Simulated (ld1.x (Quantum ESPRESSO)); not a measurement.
## Pu (Z = 94): one change to a TM potential, before and after

```
Element                 : Pu
Generator               : ld1.x (Quantum ESPRESSO) 7.5
Type                    : norm-conserving Troullier–Martins (Kleinman–Bylander form)
Functional              : PBE
Relativity              : scalar-relativistic
Frozen core             : [Xe] 4f14 5d10
Valence charge          : 16
Reference configuration : 5f5 6s2 6p6 6d0 7s0 7p0 (charge +3)
Partial waves           : 6s (bound): rc 2.30 bohr; 6d (bound, empty): rc 3.25 bohr; 5f (bound): rc 1.05 bohr; 6p (bound): rc 1.90 bohr
Local potential         : the p channel
Core correction         : none
```

All-electron outer shells of the reference configuration (PBE, scalar-relativistic, ld1.x):

```
shell  level (eV)  outermost node (bohr)  outermost maximum (bohr)
   5p     -250.75                   0.39                      0.67
   5d     -133.55                   0.41                      0.76
   6s      -75.38                   0.75                      1.29
   6p      -47.72                   0.85                      1.54
   5f      -28.34                   0.42                      0.98
   6d      -22.76                   1.02                      2.10
   7s      -22.59                   1.64                      2.95
   7p      -16.31                   2.02                      3.65
```

Change: wave 5f (bound): rc 1.05 bohr becomes 5f (bound): rc 1.30 bohr.

Cutoffs: the cutoffs (Ry, on a coarse ladder) from which the occupation-weighted sum of valence levels, in a spherical-Bessel basis at the reference potential, stays within 10 and 1 mRy of its value at 400 Ry; they do not see the model core or the augmentation charge, which bear on the density cutoff. Errors are all-electron minus pseudo energies relative to the spin-unpolarised reference configuration.

Question: How do hardness, ghosts and transferability respond?

Answer: The potential gets softer (160 Ry and 200 Ry → 140 Ry and 160 Ry); the errors of the 6 common tests hardly move; neither file shows a bound ghost at the reference potential, the only one tested. A larger radius leaves more room for a smooth pseudo-wave, so fewer plane waves are needed.

```tsv
quantity	base	changed
cutoff, loose	160 Ry	140 Ry
cutoff, tight	200 Ry	160 Ry
loose cutoff by channel (10 mRy a level)	s 18 Ry, f 140 Ry, p 25 Ry	s 18 Ry, f 110 Ry, p 25 Ry
bound ghosts	none	none
tests counted (converged, no solver errors)	6 of 7	6 of 7
error for 5f6 6s2 6p6 6d0 7s2 7p0, meV [ΔE -39.71 eV]	+623	+627
error for 5f6 6s2 6p6 6d0 7s1 7p0, meV [ΔE -33.38 eV]	+394	+398
error for 5f6 6s2 6p6 6d0 7s0 7p0, meV [ΔE -21.66 eV]	-62	-58
error for 5f5 6s2 6p6 6d0 7s2 7p0, meV [ΔE -32.55 eV]	+1303	+1304
error for 5f6 6s2 6p6 6d0.5 7s1.5 7p0, meV [ΔE -38.44 eV]	+456	+459
error for 5f5 6s2 6p6 6d1 7s2 7p0, meV [ΔE -37.88 eV]	+963	+964
s: phases at 3.54 bohr within 0.05 rad from the reference energy up to (Ry; the scan ends near 5)	n/a	n/a
p: phases at 3.54 bohr within 0.05 rad from the reference energy up to (Ry; the scan ends near 5)	-1.2	-1.2
d: phases at 3.54 bohr within 0.05 rad from the reference energy up to (Ry; the scan ends near 5)	0.0	0.0
f: phases at 3.54 bohr within 0.05 rad from the reference energy up to (Ry; the scan ends near 5)	-0.5	-0.5
```

Base: Tests not counted: 5f6 6s2 6p6 6d0 7s0 7p1 (solver errors, printed error -2.0 eV). Changed file: Tests not counted: 5f6 6s2 6p6 6d0 7s0 7p1 (solver errors, printed error -2.0 eV).

The phases are scanned on a grid, which can step over a narrow ghost, so a range of agreement may be shorter than given.

Time and hardware: two timed runs behind this took 2.2 s of wall time each, on one thread (processor not recorded).
